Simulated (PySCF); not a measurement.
Series: molecular n-dopants and donors. Isolated molecules, 0 K electronic values unless said otherwise. Each species was relaxed from one start; no search for lower structures was made at this level. Strings in code marks are SMILES.

The LUMO from two functionals at the same geometries (B3LYP-D3(BJ)/def2-SVP), both in PySCF: PBE-D3(BJ)/def2-SVP and CAM-B3LYP-D3(BJ)/def2-SVP. 

| species | CAM-B3LYP-D3(BJ)/def2-SVP (eV) |
|---|---|
| TTF `C1=CSC(=C2SC=CS2)S1` | 0.63 |
| dihydrodimethylphenazine `CN1c2ccccc2N(C)c2ccccc21` | 1.01 |
| dipyranylidene `C1=CC(=C2C=COC=C2)C=CO1` | 0.34 |

What does PBE-D3(BJ)/def2-SVP give for each?


- TTF `C1=CSC(=C2SC=CS2)S1`: -1.64
- dihydrodimethylphenazine `CN1c2ccccc2N(C)c2ccccc21`: -0.98
- dipyranylidene `C1=CC(=C2C=COC=C2)C=CO1`: -1.34
Over these rows, drawn at random from the members with no instability flagged (it was tested for open shells, ions and some series alone), PBE minus CAM-B3LYP-D3(BJ): mean -1.98 eV, from -2.27 eV to -1.68 eV.
